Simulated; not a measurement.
Xe+, 53 electrons, occupied as [Kr] 4d10 5s2 5p5. Calculated with a radial shooting solver on a logarithmic mesh with Libxc functionals: scalar-relativistic Kohn-Sham, LDA (Slater exchange, Perdew-Wang correlation), spin-polarised, spherical densities, point nucleus; open shells are filled with parallel spins first (spin-orbit coupling, left out, can overturn this in heavy ions).

Radial electron density D(r) = 4 pi r^2 rho(r):

```
   r/bohr * D(r) (the largest magnitude, 90.7, reaches the edge; | marks zero)
 0.004439 |             *
 0.005127 |               *
 0.005921 |                   *
 0.006784 |                      *
 0.007834 |                          *
 0.009048 |                              *
  0.01045 |                                 *
  0.01197 |                                    *
  0.01383 |                                       *
  0.01597 |                                         *
  0.01844 |                                          *
  0.02113 |                                         *
   0.0244 |                                        *
  0.02818 |                                      *
  0.03254 |                                     *
  0.03728 |                                    *
  0.04306 |                                      *
  0.04973 |                                         *
  0.05743 |                                              *
  0.06579 |                                                  *
  0.07599 |                                                      *
  0.08775 |                                                      *
   0.1013 |                                                   *
   0.1161 |                                              *
   0.1341 |                                         *
   0.1549 |                                       *
   0.1788 |                                        *
   0.2049 |                                            *
   0.2366 |                                              *
   0.2733 |                                           *
   0.3156 |                                   *
   0.3616 |                         *
   0.4176 |                  *
   0.4823 |               *
    0.557 |               *
   0.6381 |                 *
    0.737 |                *
   0.8511 |              *
   0.9829 |         *
    1.126 |      *
    1.301 |    *
    1.502 |   *
    1.735 |  *
    1.987 |  *
    2.295 | *
    2.651 |*
    3.061 |*
    3.507 *
     4.05 *
    4.678 *
    5.402 *
    6.189 *
    7.148 *
```

D(r) has 4 maxima, at r = 0.0187, 0.0823, 0.237, 0.670 bohr, and minima at 0.0361, 0.155, 0.494 bohr, inside which lie 1.97, 11.14, 29.00 electrons.

Timing: the calculation behind this took 0.2 s (wall time) on one thread (processor not recorded).
